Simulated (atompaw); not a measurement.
# Plane-wave convergence, PAW (atompaw) potential for beryllium

Be, PAW, made with atompaw 4.2.0.5 (PBE, non-relativistic). Core [He], reference 2s1.75 2p0.25. Waves: 2s (bound): rc 3.00 bohr; 2s channel at -0.1 Ry: rc 3.00 bohr; 2p (bound): rc 3.00 bohr; 2p channel at 0.15 Ry: rc 3.00 bohr; 3d channel at -0.05 Ry: rc 3.00 bohr; 3d channel at 0.4 Ry: rc 3.00 bohr. Local part: bessel scheme, radius 2.20 bohr. Core correction: smooth core density matched at 2.10 bohr. Augmentation charge: besselshape compensation charge, radius 2.30 bohr; PAW radius 3.00 bohr; waves and projectors: custom rrkj vanderbiltortho.

The pseudo-atom Hamiltonian at the reference potential is diagonalised in spherical Bessel functions j_l(qr) that vanish at 20 bohr, with q² up to the cutoff. All-electron valence levels (Ry): 2s -0.4237, 2p -0.1590.

Question: How do the lowest levels (Ry) of each channel move with the cutoff, and are there ghosts?

Answer:

| cutoff (Ry) | s #1 | p #1 | d #1 | f #1 | f #2 | Σ f·Δε (mRy) |
| --- | --- | --- | --- | --- | --- | --- |
| 8 | -0.4237 | -0.1589 | 0.0580 | 0.1076 | 0.2349 | 0.1 |
| 10 | -0.4237 | -0.1590 | 0.0580 | 0.1076 | 0.2349 | 0.0 |
| 400 | -0.4237 | -0.1590 | 0.0580 | 0.1076 | 0.2349 | 0.0 |

Result: no extra level below or beside the all-electron valence levels (s, p, d, f tested); 10 mRy is reached at 6 Ry and 1 mRy at 6 Ry.

The atompaw run behind this needed 0.47 s on one thread (processor not recorded).
